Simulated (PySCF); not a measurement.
# Substituent effects on chemical shifts

Parent skeleton `[OH:1][SiH3:2]`; one hydrogen on atom 2 is replaced by X. Hydrogens on one atom are averaged.

Computational details: geometry from GFN2-xTB, GIAO PBE0/pcSseg-1 shieldings, in PySCF 2.14.0 with density-fitted response routines (in vacuum, one conformer, no relativistic terms, equivalent nuclei averaged).

δ = σ(ref) − σ, references computed at the same level: ¹⁷O (σ = 336.08 ppm) against H2O; ²⁹Si (σ = 349.16 ppm) and ¹H (σ = 31.72 ppm) vs TMS.

Parent (X = H): O1 -2.9, Si2 -36.8, H(Si2) 5.04 ppm. Effects are Δδ = δ(X) − δ(H), positive for deshielding.

(1) Give Δδ (ppm) for X = 2-pyridyl, CH2NH2, cPent, CHF2, CH2Cl.

(2) Which position responds most, and to which substituents?

Results:

(1) 
```tsv
X	SMILES	O1	Si2	H(Si2)
2-pyridyl	O[SiH2]c1ccccn1	-1.1	-1.9	+0.41
CH2NH2	NC[SiH2]O	+1.9	+12.0	-0.06
cPent	O[SiH2]C1CCCC1	+21.4	+23.9	-0.19
CHF2	O[SiH2]C(F)F	-5.9	+5.0	-0.08
CH2Cl	O[SiH2]CCl	+10.5	+10.7	-0.12
```

(2) O1: from -5.9 ppm with CHF2 to +21.4 ppm with cPent.

Experimental scales use liquid or dissolved standards, which lie at an offset from isolated H2O (liquid H2O: subtract about 36 ppm).

Cost: 6 timed runs behind this (PBE0/pcSseg-1 NMR shielding; inputs of 6 to 19 atoms) needed 2.5 to 56 s of wall time each (median 18 s), on one thread of Arm Neoverse N1 (where recorded). Some hosts were shared with other jobs, which can slow a run.
